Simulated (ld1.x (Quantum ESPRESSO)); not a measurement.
# Before and after: TM potential for Ra

```json
{
  "Element": "Ra (Z = 88)",
  "Generator": "ld1.x (Quantum ESPRESSO) 7.5",
  "Type": "norm-conserving Troullier–Martins (Kleinman–Bylander form)",
  "Functional": "revPBE",
  "Relativity": "scalar-relativistic",
  "Frozen core": "[Rn]",
  "Valence charge": "2",
  "Reference configuration": "6d0 7s2 7p0",
  "Partial waves": "7s (bound): rc 4.20 bohr; 7p (bound, empty): rc 3.30 bohr; 6d (bound, empty): rc 3.10 bohr",
  "Local potential": "all-electron potential smoothed inside 2.65 bohr (lloc = -1)",
  "Core correction": "a·sin(br)/r model core inside 2.70 bohr"
}
```

Change: wave 7s (bound): rc 4.20 bohr becomes 7s (bound): rc 4.66 bohr.

Cutoffs: the cutoffs (Ry, on a coarse ladder) from which the occupation-weighted sum of valence levels, in a spherical-Bessel basis at the reference potential, stays within 10 and 1 mRy of its value at 400 Ry; they do not see the model core or the augmentation charge, which bear on the density cutoff. Errors are all-electron minus pseudo energies relative to the spin-unpolarised reference configuration.

Task: How do hardness, ghosts and transferability respond?

Result: Both files are so soft that the ladder of cutoffs tells neither apart; both files keep a bound ghost (p, s); of the 7 tests that both files solve, the error grows in 1 and shrinks in 2 by more than 15 % and 0.3 meV (median size 15.8 → 15.4 meV).

```csv
quantity,base,changed
"cutoff, loose",6 Ry,6 Ry
"cutoff, tight",6 Ry,6 Ry
bound ghosts,"s, p","s, p"
"error for 6d0 7s1 7p0, meV [ΔE 5.37 eV]",-14,-14
"error for 6d0 7s1.5 7p0, meV [ΔE 2.14 eV]",-2.1,-2.1
"error for 6d0 7s1 7p1, meV [ΔE 2.30 eV]",-16,-18
"error for 6d1 7s1 7p0, meV [ΔE 1.97 eV]",-19,-15
"error for 6d0 7s0 7p2, meV [ΔE 4.68 eV]",-76,-88
"error for 6d0.5 7s1.5 7p0, meV [ΔE 0.98 eV]",-5.9,-5.0
"error for 6d1 7s0 7p0, meV [ΔE 6.97 eV]",-37,-32
```

Base: The cutoffs count occupied waves only; the empty 7p level needs 25 Ry at the loose tolerance. Changed file: The cutoffs count occupied waves only; the empty 7p level needs 25 Ry at the loose tolerance. A true bound ghost makes a file unfit for plane-wave use even where its test errors are small: the radial tests pick states by their node count and pass the ghost by.

Run times: of two timed runs behind this, the shorter took 4.3 s of wall time and the longer 4.5 s, on one thread (processor not recorded).
